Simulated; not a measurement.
Breaking the O6–H7 bond in AlH5O2 (SMILES O.[OH][AlH2]) (multiplicity 1 held, fragments rigid). Energies count from the point at 0.975 Å.
Geometry at that point (charge 0, multiplicity 1):
```xyz
8

Al     0.6369    -0.3381    -0.2165
H      1.1816    -1.6142     0.5474
H      1.6371     0.6731    -0.9246
O     -0.9788    -0.4324    -0.8683
H     -1.4064    -1.2539    -1.1093
O     -0.1270     0.9155     1.1627
H     -1.0434     0.9007     0.8291
H      0.1975     1.8242     1.1170
```

Restricted levels (R-, RO-) in cc, def2 and unpolarised 6-31G sets keep to the state of the molecule at rest. Unrestricted levels (U-) break spin symmetry where that is lower. Active spaces are followed from a long bond inwards. Curves can end on different states.

Cores are frozen in the correlated methods.

Run with an electronic-structure code. Each number belongs to the level named beside it.

**Question.** What energy at R = 3.121 Å does R-SCS-MP2/cc-pV(D+d)Z give?

**Answer.** 161.0 kcal/mol

**Question.** Estimate the energy at R = 3.121 Å that U-CCSD/cc-pV(D+d)Z returns for this input.

**Answer.** 125.5 kcal/mol

**Question.** What is the computed energy at R = 3.121 Å (FIC-MRCISD+Q on CASSCF(4,3)/cc-pV(D+d)Z)?

**Answer.** 125.9 kcal/mol

Doubts at one or more of the structures used: a restricted determinant that unrestricted orbitals would lower (R-SCS-MP2/cc-pV(D+d)Z); a spin-contaminated determinant (U-CCSD/cc-pV(D+d)Z); active orbitals that take no part (FIC-MRCISD+Q on CASSCF(4,3)/cc-pV(D+d)Z).
